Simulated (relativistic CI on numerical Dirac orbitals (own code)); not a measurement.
Md⁸²⁺: computed level list

Computed by Dirac-Coulomb-Breit CI, separate exchange-only KLI orbitals for each configuration, model QED, unscaled Slater integrals (own radial code, finite nucleus).

Configurations in the expansion (outside the closed core [Ne]): 3s²3p⁶3d, 3s²3p⁵3d², 3s3p⁶3d², 3s²3p⁶4s, 3s²3p⁶4p, 3s²3p⁶4d, 3s²3p⁵3d4s, 3s²3p⁶4f, 3s²3p⁵3d4p, 3s²3p⁵3d4d, 3s²3p⁵3d4f, 3s3p⁶3d4s, 3s²3p⁶5s, 3s²3p⁶5p, 3s3p⁶3d4p, 3p⁶3d²4p, 3s²3p⁶5d, 3s²3p⁶5f, 3s²3p⁶5g, 3s3p⁶3d4d, 3p⁶3d³, 3p⁵3d⁴, 3p⁵3d³4s, 3p⁶3d²4s, 3p⁵3d²4s², 3p⁶3d²4d, 3p⁵3d³4d, 3p⁵3d²4s4d. Double excitations out of closed p, d and f shells are left out; levels of such configurations are missing from the list, as are those of other unlisted configurations, and high levels can miss mixing partners. These lack a partner that the ground configuration has and come out too high: 3s²3p⁵3d4p, 3s²3p⁵3d4f.

The lowest level is 3s²3p⁶3d ²D3/2, with 100 % of that term; Hund's rules for 3s²3p⁶3d give ²D with J = 3/2, in agreement.

```
No.  Configuration  Term     J  E (10³ cm⁻¹)    %  Lifetime (s)             jj configuration (%)
  1       3s²3p⁶3d    ²D   3/2           0.0  100                                    3d3/2 (100)
  2       3s²3p⁶3d    ²D   5/2        2636.3  100      5.20e-09                      3d5/2 (100)
  3      3s²3p⁵3d²   ⁴D°   3/2        3102.4   33      1.36e-10            3p3/2^3 3d3/2^2 (100)
  4      3s²3p⁵3d²   ⁴D°   1/2        3163.4   75      1.97e-11             3p3/2^3 3d3/2^2 (99)
  5      3s²3p⁵3d²   ⁴F°   5/2        3186.1   31      3.86e-11            3p3/2^3 3d3/2^2 (100)
  6      3s²3p⁵3d²   ²G°   7/2        3195.2   36      2.43e-05            3p3/2^3 3d3/2^2 (100)
  7      3s²3p⁵3d²   ²P°   3/2        3510.2   37      8.20e-11            3p3/2^3 3d3/2^2 (100)
  8      3s²3p⁵3d²   ⁴D°   5/2        5659.1   48      1.17e-09        3p3/2^3 3d3/2 3d5/2 (100)
  9      3s²3p⁵3d²   ⁴G°   9/2        5695.3   69      3.71e-09        3p3/2^3 3d3/2 3d5/2 (100)
 10      3s²3p⁵3d²   ⁴F°   7/2        5748.5   49      3.77e-11        3p3/2^3 3d3/2 3d5/2 (100)
 11      3s²3p⁵3d²   ⁴D°   3/2        5806.7   49      1.04e-11         3p3/2^3 3d3/2 3d5/2 (99)
 12      3s²3p⁵3d²   ²H°  11/2        5818.6   76      1.02e-05        3p3/2^3 3d3/2 3d5/2 (100)
 13      3s²3p⁵3d²   ⁴P°   5/2        5821.0   40      3.04e-11        3p3/2^3 3d3/2 3d5/2 (100)
 14      3s²3p⁵3d²   ²G°   7/2        5845.9   42      1.89e-10        3p3/2^3 3d3/2 3d5/2 (100)
 15      3s²3p⁵3d²   ²S°   1/2        5940.5   37      2.21e-10        3p3/2^3 3d3/2 3d5/2 (100)
 16      3s²3p⁵3d²   ²F°   7/2        5986.5   35      7.93e-11        3p3/2^3 3d3/2 3d5/2 (100)
 17      3s²3p⁵3d²   ⁴D°   5/2        6010.6   50      7.15e-11        3p3/2^3 3d3/2 3d5/2 (100)
 18      3s²3p⁵3d²   ²G°   9/2        6037.9   65      1.59e-07        3p3/2^3 3d3/2 3d5/2 (100)
 19      3s²3p⁵3d²   ⁴S°   3/2        6062.3   39      7.54e-11        3p3/2^3 3d3/2 3d5/2 (100)
 20      3s²3p⁵3d²   ²D°   3/2        6284.2   48      2.19e-13         3p3/2^3 3d3/2 3d5/2 (99)
 21      3s²3p⁵3d²   ²F°   5/2        6344.1   80      1.94e-13         3p3/2^3 3d3/2 3d5/2 (99)
 22      3s²3p⁵3d²   ²P°   1/2        6412.5   74      1.83e-13         3p3/2^3 3d3/2 3d5/2 (99)
 23      3s²3p⁵3d²   ⁴G°  11/2        8315.7   76      2.78e-09            3p3/2^3 3d5/2^2 (100)
 24      3s²3p⁵3d²   ²D°   5/2        8428.2   53      1.10e-10            3p3/2^3 3d5/2^2 (100)
 25      3s²3p⁵3d²   ⁴F°   9/2        8447.8   52      2.61e-09            3p3/2^3 3d5/2^2 (100)
 26      3s²3p⁵3d²   ²F°   7/2        8497.9   51      1.81e-12            3p3/2^3 3d5/2^2 (100)
 27      3s²3p⁵3d²   ²P°   1/2        8592.5   60      2.04e-10            3p3/2^3 3d5/2^2 (100)
 28      3s²3p⁵3d²   ²F°   7/2        8757.5   48      5.90e-13             3p3/2^3 3d5/2^2 (99)
 29      3s²3p⁵3d²   ²P°   3/2        8878.4   51      5.54e-12            3p3/2^3 3d5/2^2 (100)
 30      3s²3p⁵3d²   ²D°   5/2        9000.9   59      1.64e-13             3p3/2^3 3d5/2^2 (99)
 31      3s²3p⁵3d²   ²P°   3/2        9020.8   62      2.13e-13             3p3/2^3 3d5/2^2 (99)
 32      3s²3p⁵3d²   ⁴G°   5/2       16336.0   49      7.91e-14      3p1/2 3p3/2^4 3d3/2^2 (100)
 33      3s²3p⁵3d²   ²P°   1/2       16878.4   53      2.43e-14      3p1/2 3p3/2^4 3d3/2^2 (100)
 34      3s²3p⁵3d²   ²D°   3/2       16911.8   49      1.21e-14      3p1/2 3p3/2^4 3d3/2^2 (100)
 35      3s²3p⁵3d²   ⁴G°   7/2       18886.1   50      4.88e-12  3p1/2 3p3/2^4 3d3/2 3d5/2 (100)
 36      3s²3p⁵3d²   ²D°   5/2       18915.8   25      5.09e-13  3p1/2 3p3/2^4 3d3/2 3d5/2 (100)
 37      3s²3p⁵3d²   ⁴D°   3/2       18991.1   40      1.41e-12  3p1/2 3p3/2^4 3d3/2 3d5/2 (100)
 38      3s²3p⁵3d²   ⁴P°   1/2       19032.5   49      2.45e-11  3p1/2 3p3/2^4 3d3/2 3d5/2 (100)
 39      3s²3p⁵3d²   ²H°   9/2       19048.7   56      2.45e-11  3p1/2 3p3/2^4 3d3/2 3d5/2 (100)
 40       3s3p⁶3d²    ⁴F   3/2       19314.9   72      1.16e-14                 3s 3d3/2^2 (100)
 41      3s²3p⁵3d²   ²D°   5/2       19389.4   33      1.88e-14  3p1/2 3p3/2^4 3d3/2 3d5/2 (100)
 42      3s²3p⁵3d²   ²F°   7/2       19436.8   53      1.99e-14  3p1/2 3p3/2^4 3d3/2 3d5/2 (100)
 43       3s3p⁶3d²    ⁴F   5/2       19437.1   36      1.13e-14                 3s 3d3/2^2 (100)
 44      3s²3p⁵3d²   ²P°   3/2       19514.8   39      1.85e-14  3p1/2 3p3/2^4 3d3/2 3d5/2 (100)
 45       3s3p⁶3d²    ⁴P   1/2       19699.6   47      1.14e-14                  3s 3d3/2^2 (99)
```

Energies count from the lowest computed level; ° marks odd parity; lifetimes are radiative, by E1, M1, E2, M2, E3 decay to levels of this space only. Filled j subshells are mostly left out of the jj labels.

The mean weight of the leading LS term, summed over parents, in these 45 levels is 53 %, and that of the leading jj configuration (from the same eigenvectors) 100 %, so jj coupling describes them better and the LS labels are nominal.

At this charge energies of transitions that change n are usually good to better than 1 %, and those within a shell (Δn = 0) to a few per cent.

LS names give the leading component of a level, which can be under half, so a name can repeat, a term be missing and a line seem to break the LS rules.

Time and hardware: the run behind this needed 3.1 s of wall time on one thread of Intel Xeon Platinum 8375C (Ice Lake). The host was shared with other jobs.
